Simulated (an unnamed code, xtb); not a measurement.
Species: GeH2 (charge 0, triplet). This is an excited triplet: at this geometry the singlet lies 0.53 eV lower at CCSD(T)/CBS(aug-cc-pVTZ,aug-cc-pVQZ). SMILES: [GeH2]

Atoms: Ge1, H2, H3. Bonds: Ge1-H2, Ge1-H3.

Optimised bond lengths (Å) and angles (degrees) at several levels: GFN-FF with xtb; SVWN5/def2-TZVP with the unnamed code; B3LYP-D3(BJ)/def2-TZVP with the unnamed code; wB97X-V/def2-TZVP with the unnamed code; MP2/def2-TZVP with the unnamed code. GFN-FF is a force field with no electronic spin, so it does not distinguish the triplet from the singlet.

```tsv
coordinate	GFN-FF	SVWN5/def2-TZVP	B3LYP-D3(BJ)/def2-TZVP	wB97X-V/def2-TZVP	MP2/def2-TZVP
Ge1-H2	1.497	___	1.547	1.537	1.536
H2-Ge1-H3	91.0	___	119.7	119.7	119.4
```

Fill in the missing entries.


- Ge1-H2, SVWN5/def2-TZVP: 1.548
- H2-Ge1-H3, SVWN5/def2-TZVP: 120.6
